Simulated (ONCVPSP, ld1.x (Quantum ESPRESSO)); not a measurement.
# Pseudopotentials across the periodic table

Generated with ld1.x 7.5 (TM, RRKJ, ultrasoft, PAW), atompaw 4.2 or ONCVPSP 4.0.1. The cutoff is in Ry: for ld1.x and atompaw files where the sum of valence levels is converged to 10 mRy in a Bessel basis, for ONCV files where the hardest occupied wave has 1 mHa per electron of residual kinetic energy. The error is the largest all-electron minus pseudo excitation energy over each file’s own four to seven test configurations (ionisations up to +4, promotions, holes and added fractions of an electron), all of which were solved. The labels leave out finer settings (local radius, basis sizes, second energies), which also bear on the numbers. Spin-polarised tests are not counted. The rows are a selection from randomly drawn settings: files with unsolved tests, undetermined cutoffs or missed reference levels are left out.

A true bound ghost makes a file unfit for plane-wave use even where its test errors are small: the radial tests pick states by their node count and pass the ghost by.

| element | potential | cutoff (Ry) | largest error (meV) | bound ghosts |
| --- | --- | --- | --- | --- |
| F | TM, PBE, scalar-relativistic, rc 0.50/0.95 (sp), local s, core correction yes, reference 2s1 2p6 | 260 | +678 | none |
| Cl | ONCV, PBEsol, non-relativistic, rc 0.80/0.80 (sp), local smoothed, core correction yes, reference 2s2 2p6 3s1 3p6, qcut 16.6/14.2, projectors 3/2 | 199 | -694 | none |
| Fe | ONCV, LDA (Perdew-Wang 92), scalar-relativistic, rc 1.15/1.00/1.00 (spd), local d, core correction no, reference 3s2 3p6 3d6 4s0.5, qcut 10.4/17.1/13.9, projectors 2/2/0 | 162 | -6.7 | none |
| Hf | PAW, PBE, scalar-relativistic, rc 1.90/1.90/2.25/2.30 (spdf), local smoothed, core correction yes, reference 5s2 5p6 5d2 6s2 6p0 | 25 | -68 | f |
| At | ONCV, PBEsol, scalar-relativistic, rc 1.75/2.00/1.15 (spd), local d, core correction yes, reference 5d10 6s1.5 6p5.5, qcut 3.4/3.3/8, projectors 2/2/0 | 61 | -33 | s |
| Rn | RRKJ, LDA (PZ), fully relativistic, rc 1.30/1.65/1.30/1.75 (spdf), local s, core correction yes, reference 5d10 6s2 6p3 | 140 | -221 | p1/2 |

Task: Fill in the row for Sn: ONCV, PW91, fully relativistic, rc 1.55/1.70/1.15 (spd), local smoothed, core correction no, reference 4s2 4p6 4d10 5s1.75 5p2.25, qcut 8.9/8.2/7.4, projectors 2/2/1.

Result: cutoff 310 Ry, largest error +0.5 meV, bound ghosts: none.

Task: Fill in the row for P: ONCV, PBE, scalar-relativistic, rc 1.60/1.95/1.70 (spd), local smoothed, core correction yes, reference 3s2 3p3, qcut 4.7/4.2/6.3, projectors 2/3/2.

Result: cutoff 19 Ry, largest error +44 meV, bound ghosts: none.

Task: Fill in the row for Rh: PAW, revPBE, scalar-relativistic, rc 2.85/4.10/2.30 (spd), local smoothed, core correction yes, reference 4d8 5s0.75 5p0.25.

Result: cutoff 18 Ry, largest error -67 meV, bound ghosts: none.

Time and hardware: 9 timed runs behind this needed 2.3 to 6.1 s of wall time each (median 3.6 s), on one thread (processor not recorded).
